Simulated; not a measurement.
Values are calculated unless marked as measured or tabulated.
All-electron atom: Cf+ in [Rn] 5f8.5 7s2 7p0.5 (fractional occupations, a model configuration).

Level of theory: Dirac Kohn-Sham, PBE, spin-unpolarised, spherical densities, point nucleus; open shells fill j = l - 1/2 first (a radial shooting solver on a logarithmic mesh with Libxc functionals).

Energy parts (eV):
part                       energy
total                  -900935.64
kinetic                1150965.27
electron-nucleus      -2368494.67
Hartree                 331263.96
exchange-correlation    -14670.20

Orbitals (lengths in bohr, moments of r in powers of bohr; <r^-3> diverges for s and p1/2; r(90%) holds 90 % of the orbital's charge):
orbital	occ.	eigenvalue (eV)	<r^2>	<r^-3>	r(90%)
1s1/2	2	-135469.8	0.0002170	-	0.0231
2s1/2	2	-25937.70	0.003165	-	0.0813
2p1/2	2	-25047.19	0.002151	-	0.0700
2p3/2	4	-19773.94	0.003310	44560	0.0848
3s1/2	2	-6688.558	0.02055	-	0.197
3p1/2	2	-6286.383	0.01835	-	0.190
3p3/2	4	-5051.039	0.02440	11370	0.217
3d3/2	4	-4435.848	0.01816	2036	0.193
3d5/2	6	-4195.292	0.01975	1506	0.201
4s1/2	2	-1777.114	0.09405	-	0.413
4p1/2	2	-1593.087	0.09314	-	0.414
4p3/2	4	-1260.827	0.1192	3107	0.467
4d3/2	4	-974.8151	0.1167	529.6	0.471
4d5/2	6	-915.2917	0.1247	380.3	0.486
4f5/2	6	-538.5436	0.1142	97.58	0.482
4f7/2	8	-522.2305	0.1179	90.51	0.489
5s1/2	2	-417.3350	0.3884	-	0.831
5p1/2	2	-342.6871	0.4162	-	0.865
5p3/2	4	-258.1924	0.5328	786.2	0.979
5d3/2	4	-150.0034	0.6492	114.3	1.10
5d5/2	6	-137.4188	0.6972	80.60	1.14
5f5/2	6	-20.2065	1.477	11.10	1.75
5f7/2	2.5	-18.4427	1.570	10.00	1.81
6s1/2	2	-70.7241	1.843	-	1.82
6p1/2	2	-48.2390	2.275	-	2.04
6p3/2	4	-34.2013	3.134	123.0	2.41
7s1/2	2	-11.7709	12.08	-	4.72
7p1/2	0.5	-7.6146	17.86	-	5.78
7p3/2	0	-6.1628	23.78	13.31	6.66

The highest occupied level is 7p1/2 at -7.615 eV. Summed over all electrons, <r^2> = 81.25 bohr^2, which gives a Langevin (diamagnetic) susceptibility term of -64.4 x 10^-6 cm^3/mol. The density falls to 0.001 e/bohr^3 at r = 4.90 bohr.

Cost: the run behind this needed 0.46 s on one thread (processor not recorded).
